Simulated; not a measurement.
Relaxation of C4H11Ge (intended: SMILES C[C](C)[CH2][GeH3]; flat 2D drawing taken as the geometry). Method: B3LYP (VWN5)/def2-TZVP, unrestricted.

Input:
```yaml
crystal:
  periodic: [false, false, false]
  atoms:
    - { symbol: C, position_ang: [1.5395, -1.399, 0.0] }
    - { symbol: C, position_ang: [0.7319, -0.0003, 0.0] }
    - { symbol: C, position_ang: [1.5395, 1.3985, 0.0] }
    - { symbol: C, position_ang: [-0.8832, -0.0003, 0.0] }
    - { symbol: Ge, position_ang: [-2.4983, -0.0003, 0.0] }
    - { symbol: H, position_ang: [2.086, -2.3456, 0.0] }
    - { symbol: H, position_ang: [0.5967, -1.9434, 0.0] }
    - { symbol: H, position_ang: [2.4903, -0.8501, 0.0] }
    - { symbol: H, position_ang: [2.0865, 2.3458, 0.0] }
    - { symbol: H, position_ang: [0.5899, 1.9467, 0.0] }
    - { symbol: H, position_ang: [2.4823, 0.8541, 0.0] }
    - { symbol: H, position_ang: [-0.8832, 1.0909, 0.0] }
    - { symbol: H, position_ang: [-0.8832, -1.0913, 0.0] }
    - { symbol: H, position_ang: [-3.9979, -0.0003, 0.0] }
    - { symbol: H, position_ang: [-2.4983, -1.5065, 0.0] }
    - { symbol: H, position_ang: [-2.4983, 1.501, 0.0] }
basis:
  gaussian: { orbitals: def2-TZVP }
hamiltonian:
  xc: b3lyp5
magnetization:
  spin_polarized: true
  initial_magnetization: 1
relax:
  f_tol: 0.004
  max_steps: 150
  escape_saddle: false
```

Output:

```
[...]
integrals: 0.17 GiB planned
1593 factors; their error is unknown
mean field: 2.17 GiB planned
mean field -60836.66541546 eV, -2235.7062174452 hartree, gradient 1.1e-5 eV, S^2 1.784141; 0 other end points of the search recorded, 0 dependent functions left out
the calculation of the forces begins
reference -60836.66581234 eV, -2235.7062320302 hartree; 34, 33 occupied and 204, 205 virtual orbitals, 1593 factors
relax step  19: F+E_penalty+E_count = -60836.66541546 eV  Δ(F+E_penalty+E_count) = -5.738e-3 eV  max|allowed force component| = 2.088e-2 eV/Å  Δτ_max = 0.1948 Å  (35 SCF iters, accepted)
these checks for a lower state are left out or cut short: starts, cluster_reference, orbital_swaps, neighbouring_geometries, increment
integrals: 0.17 GiB planned
1593 factors; their error is unknown
mean field: 2.16 GiB planned
mean field -60836.66884498 eV, -2235.7063434778 hartree, gradient 1.1e-5 eV, S^2 1.784956; 0 other end points of the search recorded, 0 dependent functions left out
the calculation of the forces begins
reference -60836.66924800 eV, -2235.7063582887 hartree; 34, 33 occupied and 204, 205 virtual orbitals, 1593 factors
relax step  20: F+E_penalty+E_count = -60836.66884498 eV  Δ(F+E_penalty+E_count) = -3.430e-3 eV  max|allowed force component| = 4.963e-3 eV/Å  Δτ_max = 0.1945 Å  (36 SCF iters, accepted)
these checks for a lower state are left out or cut short: starts, cluster_reference, orbital_swaps, neighbouring_geometries, increment
integrals: 0.16 GiB planned
1593 factors; their error is unknown
mean field: 2.15 GiB planned
mean field -60836.67094250 eV, -2235.7064205603 hartree, gradient 1.1e-5 eV, S^2 1.785504; 0 other end points of the search recorded, 0 dependent functions left out
the calculation of the forces begins
reference -60836.67135155 eV, -2235.7064355924 hartree; 34, 33 occupied and 204, 205 virtual orbitals, 1593 factors
relax step  21: F+E_penalty+E_count = -60836.67094250 eV  Δ(F+E_penalty+E_count) = -2.098e-3 eV  max|allowed force component| = 5.686e-3 eV/Å  Δτ_max = 0.1943 Å  (36 SCF iters, accepted)
these checks for a lower state are left out or cut short: starts, cluster_reference, orbital_swaps, neighbouring_geometries, increment
integrals: 0.16 GiB planned
1593 factors; their error is unknown
mean field: 2.13 GiB planned
mean field evaluation 256: about -60836.6724 eV, gradient 1.1e-5 eV
mean field -60836.67242085 eV, -2235.7064748888 hartree, gradient 1.2e-5 eV, S^2 1.785873; 0 other end points of the search recorded, 0 dependent functions left out
the calculation of the forces begins
reference -60836.67283540 eV, -2235.7064901231 hartree; 34, 33 occupied and 204, 205 virtual orbitals, 1593 factors
relax step  22: F+E_penalty+E_count = -60836.67242085 eV  Δ(F+E_penalty+E_count) = -1.478e-3 eV  max|allowed force component| = 7.576e-3 eV/Å  Δτ_max = 0.1937 Å  (36 SCF iters, accepted)
these checks for a lower state are left out or cut short: starts, cluster_reference, orbital_swaps, neighbouring_geometries, increment
integrals: 0.16 GiB planned
1593 factors; their error is unknown
mean field: 2.15 GiB planned
mean field -60836.67356818 eV, -2235.7065170523 hartree, gradient 1.2e-5 eV, S^2 1.786141; 0 other end points of the search recorded, 0 dependent functions left out
the calculation of the forces begins
reference -60836.67398805 eV, -2235.7065324820 hartree; 34, 33 occupied and 204, 205 virtual orbitals, 1593 factors
relax step  23: F+E_penalty+E_count = -60836.67356818 eV  Δ(F+E_penalty+E_count) = -1.147e-3 eV  max|allowed force component| = 4.793e-3 eV/Å  Δτ_max = 0.1943 Å  (36 SCF iters, accepted)
these checks for a lower state are left out or cut short: starts, cluster_reference, orbital_swaps, neighbouring_geometries, increment
integrals: 0.16 GiB planned
1593 factors; their error is unknown
mean field: 2.15 GiB planned
mean field -60836.67443413 eV, -2235.7065488753 hartree, gradient 1.8e-5 eV, S^2 1.786326; 0 other end points of the search recorded, 0 dependent functions left out
the calculation of the forces begins
reference -60836.67485873 eV, -2235.7065644792 hartree; 34, 33 occupied and 204, 205 virtual orbitals, 1593 factors
relax step  24: F+E_penalty+E_count = -60836.67443413 eV  Δ(F+E_penalty+E_count) = -8.659e-4 eV  max|allowed force component| = 2.298e-3 eV/Å  Δτ_max = 0.1930 Å  (28 SCF iters, accepted)
these checks for a lower state are left out or cut short: starts, cluster_reference, orbital_swaps, neighbouring_geometries, increment
integrals: 0.16 GiB planned
1593 factors; their error is unknown
mean field: 2.13 GiB planned
mean field -60836.67517829 eV, -2235.7065762227 hartree, gradient 1.5e-5 eV, S^2 1.786456; 0 other end points of the search recorded, 0 dependent functions left out
the calculation of the forces begins
reference -60836.67560694 eV, -2235.7065919752 hartree; 34, 33 occupied and 204, 205 virtual orbitals, 1593 factors
relax step  25: F+E_penalty+E_count = -60836.67517829 eV  Δ(F+E_penalty+E_count) = -7.442e-4 eV  max|allowed force component| = 2.646e-3 eV/Å  Δτ_max = 0.1926 Å  (28 SCF iters, accepted)
these checks for a lower state are left out or cut short: starts, cluster_reference, orbital_swaps, neighbouring_geometries, increment
integrals: 0.16 GiB planned
1593 factors; their error is unknown
mean field: 2.13 GiB planned
mean field -60836.67594344 eV, -2235.7066043413 hartree, gradient 1.5e-5 eV, S^2 1.786555; 0 other end points of the search recorded, 0 dependent functions left out
the calculation of the forces begins
reference -60836.67637653 eV, -2235.7066202571 hartree; 34, 33 occupied and 204, 205 virtual orbitals, 1593 factors
relax step  26: F+E_penalty+E_count = -60836.67594344 eV  Δ(F+E_penalty+E_count) = -7.651e-4 eV  max|allowed force component| = 2.633e-3 eV/Å  Δτ_max = 0.1975 Å  (29 SCF iters, accepted)
these checks for a lower state are left out or cut short: starts, cluster_reference, orbital_swaps, neighbouring_geometries, increment
integrals: 0.16 GiB planned
1593 factors; their error is unknown
mean field: 2.12 GiB planned
mean field evaluation 288: about -60836.4800 eV, gradient 3.8e-1 eV
mean field -60836.67657595 eV, -2235.7066275856 hartree, gradient 1.3e-5 eV, S^2 1.786625; 0 other end points of the search recorded, 0 dependent functions left out
the calculation of the forces begins
reference -60836.67701505 eV, -2235.7066437225 hartree; 34, 33 occupied and 204, 205 virtual orbitals, 1593 factors
relax step  27: F+E_penalty+E_count = -60836.67657595 eV  Δ(F+E_penalty+E_count) = -6.325e-4 eV  max|allowed force component| = 2.589e-3 eV/Å  Δτ_max = 0.1974 Å  (27 SCF iters, accepted)
integrals: 0.16 GiB planned
1593 factors; their error is unknown
mean field: 2.12 GiB planned
mean field evaluation 320: about -60836.6766 eV, gradient 4.9e-5 eV
mean field evaluation 352: about -60836.6766 eV, gradient 7.6e-3 eV
mean field -60836.67657595 eV, -2235.7066275856 hartree, gradient 1.4e-5 eV, S^2 1.786625; 3 other end points of the search recorded, 0 dependent functions left out
the calculation of the forces begins
reference -60836.67701505 eV, -2235.7066437225 hartree; 34, 33 occupied and 204, 205 virtual orbitals, 1593 factors
Total energy: -60836.67701505 eV, -2235.7066437225 hartree
Atom 0 at     1.613751    -1.209103    -0.000000 Å, force    -0.000206     0.000607    -0.000000 eV/Å
Atom 1 at     0.899261     0.006876    -0.000000 Å, force     0.001874    -0.000036     0.000000 eV/Å
Atom 2 at     1.594856     1.233759     0.000000 Å, force    -0.000283    -0.000480     0.000000 eV/Å
Atom 3 at    -0.510963    -0.004050    -0.000000 Å, force    -0.000997    -0.000057     0.000000 eV/Å
Atom 4 at    -5.758855    -0.000622    -0.000000 Å, force    -0.000829    -0.000010    -0.000000 eV/Å
Atom 5 at     2.695094    -1.220822    -0.000000 Å, force     0.000231    -0.000059    -0.000000 eV/Å
Atom 6 at     1.097648    -2.159463     0.000000 Å, force     0.000198    -0.000063     0.000000 eV/Å
Atom 7 at     6.996713    -0.404526    -0.000000 Å, force     0.001106     0.002562     0.000000 eV/Å
Atom 8 at     2.675888     1.262250     0.000000 Å, force     0.000306     0.000021    -0.000000 eV/Å
Atom 9 at     1.064095     2.176013    -0.000000 Å, force     0.000184     0.000046    -0.000000 eV/Å
Atom 10 at     7.045973     0.338156     0.000000 Å, force     0.000251    -0.002589     0.000000 eV/Å
Atom 11 at    -1.075863     0.918086     0.000000 Å, force    -0.000092     0.000039    -0.000000 eV/Å
Atom 12 at    -1.061514    -0.934826     0.000000 Å, force    -0.000087    -0.000007    -0.000000 eV/Å
Atom 13 at    -7.277823    -0.002519     0.000000 Å, force    -0.000905    -0.000004     0.000000 eV/Å
Atom 14 at    -4.997360    -1.315101    -0.000000 Å, force    -0.000392     0.000130     0.000000 eV/Å
Atom 15 at    -5.000700     1.315790    -0.000000 Å, force    -0.000360    -0.000101    -0.000000 eV/Å
Dipole moment:     0.000993     0.000137     0.000000 e Å
```

Vibrations at the relaxed geometry, end of the output:

```
Atom 9 at     1.064095     2.176013     0.000000 Å, force     0.000183     0.000046     0.000000 eV/Å
Atom 10 at     7.045973     0.338156     0.000000 Å, force     0.000251    -0.002588    -0.000000 eV/Å
Atom 11 at    -1.075863     0.918086     0.000000 Å, force    -0.000095     0.000037     0.000000 eV/Å
Atom 12 at    -1.061514    -0.934826     0.000000 Å, force    -0.000085    -0.000007    -0.000000 eV/Å
Atom 13 at    -7.277823    -0.002519     0.000000 Å, force    -0.000906    -0.000004    -0.000000 eV/Å
Atom 14 at    -4.997360    -1.315101     0.000000 Å, force    -0.000391     0.000130     0.000000 eV/Å
Atom 15 at    -5.000700     1.315790     0.000000 Å, force    -0.000361    -0.000101     0.000000 eV/Å
Dipole moment:     0.000993     0.000138     0.000000 e Å
Vibrations: -687.05 -33.78 -25.90 -8.54 -8.06 -5.63 -5.24 1.26 18.15 18.76 22.68 69.30 430.63 430.74 467.55 468.78 469.10 506.23 711.09 711.81 766.66 833.19 833.55 940.32 959.81 1019.84 1020.00 1358.16 1358.22 1492.84 1492.95 1512.52 2193.38 2231.22 2231.96 3147.75 3147.77 3155.60 3243.76 3246.64 3246.65 4416.60 cm⁻¹, zero-point energy 2.986496 eV
```

Outcome: it ends as separated C4H6 + GeH3 + H2 (closest contact H12···H16 3.9 Å); saddle of order 1 or more (687i, 34i, 26i cm⁻¹; values under 40i may be noise). <S²> is 1.79 against 0.75 for a pure state, so the energy is that of a mixture of spin states. Which piece holds the spin is not read from the run. Following the imaginary mode down leads 5.54 kcal/mol lower, but no bound minimum is reached: the pieces drift apart, with modes of 16i and 14i cm⁻¹ left that may be noise (separated C4H6 + GeH3 + H2 (closest contact H···H 6.4 Å); C1). At that end: <S²> is 1.78 against 0.75 for a pure state, so the energy is that of a mixture of spin states. At that end: Distances between the pieces and their soft modes are only loosely converged. Another start of this set ends 85.5 kcal/mol lower than that end (the intended structure, SMILES C[C](C)[CH2][GeH3]; Cs). Bonds are judged by distance (1.2 times the sum of covalent radii, 1.32 for bridging hydrogen, 1.5 where pieces are held stiffly; atoms across a flat four-ring of two O, N, S or halogen bridges, and doubly bridged s-block atoms, are not joined). Atom labels in these lines count from 1, the log counts from 0.
